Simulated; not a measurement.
Reactions of C₃H₇BO, SMILES `BC=CCO`.

Program: an electronic-structure code. Geometries: PBE0-D4/def2-TZVP. ΔE: electronic, gas phase. CCSD(T)/CBS adds triple-zeta CCSD(T) − MP2 to the extrapolated MP2 energy (def2 sets, frozen cores). This one scheme is used for every species. Double bonds are as drawn, so ΔE can hold a change between cis and trans. Each species was taken in one conformer, which may not be the lowest.

(1) Order these by ΔE at CCSD(T)/CBS, lowest first. (Best estimate.)
A. `B/C=C/CO` + `O[SiH3]` → `B/C=C/O[SiH3]` + CH₃OH
B. `B/C=C/CO` + `N=CO` → `BOC=N` + `C=CCO`
C. `B/C=C/CO` + `CC(N)O` → `BNC(C)O` + `C=CCO`
D. `B/C=C/CO` + `COC(C)=O` → `COC(=O)CCO` + `BC=C`
E. `B/C=C/CO` + HCl → `OC/C=C/Cl` + BH₃
F. `B/C=C/CO` + `O[SiH2]S` → `BO[SiH2]S` + `C=CCO`
G. `B/C=C/CO` + `[SiH3][SiH2]N[SiH2]Cl` → `BN([SiH2][SiH3])[SiH2]Cl` + `C=CCO`

Largest T1 diagnostic: 0.015, for `BOC=N`.

Answers

(1) C (-30.3 kcal/mol), F (-25.6 kcal/mol), G (-23.1 kcal/mol), B (-20.4 kcal/mol), D (-0.1 kcal/mol), A (+6.0 kcal/mol), E (+21.7 kcal/mol).

Wall-clock times of runs on species here: PBE0-D4/def2-TZVP vibrational analysis (14 runs), 1.5 s to 6.3 min each. They ran on 2 to 4 threads of various AMD EPYC, Arm Neoverse and Intel Xeon processors (where recorded). Some shared hosts; development build.
